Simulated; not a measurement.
Coupled-cluster diagnostics for KC4.

Geometry of the doublet (r2SCAN-D4/def2-SVP):

```xyz
5

K    -0.1924   -0.2819    3.6500
C     0.0091    0.0162   -0.2441
C     0.0761    0.1198   -1.5729
C     0.1641    0.2289   -2.8574
C    -0.0569   -0.0830    1.0245
```

Correlated methods freeze 9 core orbitals; core or outer-core shells of K are correlated, in sets that lack core-valence functions. Another isomer (doublet) lies 0.10 eV lower at PBE0-D4/def2-TZVP; other spin states weren't run for this one.

Q: Estimate the CCSD(T) correlation energy, the shares of MP2 and (T), T1 and the reference's ⟨S²⟩ for: charge 0, doublet, own geometry in def2-TZVPP; and the rough time on 2 threads of Arm Neoverse V2 on a shared host.

A: 
```csv
state,basis,correlation (eV),MP2 share (%),(T) share (%),T1,⟨S²⟩ (pure),wall time,remarks
"charge 0, doublet, own geometry",def2-TZVPP,-20.923,87.7,5.1,0.050,1.22 (0.75),2 min,"large T1, spin-contaminated"
```
Customary marks for T1 are 0.02 (closed shells), 0.045 (open shells) and about 0.05 (3d metals). T1 exceeds 0.02 in 1 of 1 rows and 0.045 in 1; the higher it lies, the less the single-reference result can be trusted.
